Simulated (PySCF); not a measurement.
# Spin–spin couplings to the heavy atom in `InChI=1S/C2H6P.Sn.3H/c1-3-2;;;;/h1-2H3;;;;/q-1;+1;;;`

Geometry:
```
atom   x (Å)   y (Å)   z (Å)
  C1  -0.488   1.365  -0.939
  P2  -0.275  -0.418  -1.429
  C3  -1.396  -1.215  -0.173
 Sn4   1.928  -0.864  -0.295
  H5  -1.506   1.681  -1.220
  H6  -0.352   1.552   0.138
  H7   0.220   1.992  -1.502
  H8  -2.440  -1.010  -0.460
  H9  -1.257  -2.306  -0.189
 H10  -1.240  -0.851   0.855
 H11   2.269  -2.546  -0.328
 H12   3.186  -0.023  -1.106
 H13   1.878  -0.340   1.346
```

Method: indirect couplings at PBE0/pcJ-1 (dyall-v2z on Sn, pcJ-1 with s functions decontracted on P), no solvent, finite nuclei, structure from PBE0-D3(BJ)/def2-SVP; PySCF 2.14 with density-fitted X2C routines.

Non-relativistic values:
```tsv
coupling	atoms	J (Hz)
1J(119Sn,31P)	Sn4 – P2	792.5
1J(119Sn,1H)	Sn4 – H11/H12/H13	-1338.5
2J(119Sn,13C)	Sn4 – C1/C3	17.5
3J(119Sn,1H)	Sn4 – H5/H6/H7/H8/H9/H10	-59.6
```

Q: What do two-component X2C with spin–orbit coupling give?

A: 
```tsv
coupling	atoms	with spin–orbit (Hz)
1J(119Sn,31P)	Sn4 – P2	1221.6
1J(119Sn,1H)	Sn4 – H11/H12/H13	-1666.0
2J(119Sn,13C)	Sn4 – C1/C3	23.9
3J(119Sn,1H)	Sn4 – H5/H6/H7/H8/H9/H10	-86.3
```

The largest listed coupling, 1J(119Sn,1H), ends at 1.24 times its non-relativistic value. Couplings to P carry a basis uncertainty of about 7 % in this double-zeta set. Equivalent partners are averaged, as under fast rotation. In the static structure 3J(119Sn,1H) spreads over -175.4, -80.2, -3.7, -178.1, -7.6, -72.6 Hz.

Run times: of two timed runs behind this (inputs of 13 atoms), the shorter needed 4.8 min of wall time and the longer 6.8 min, on one thread of Arm Neoverse N1. The hosts were shared, so the times are rough.
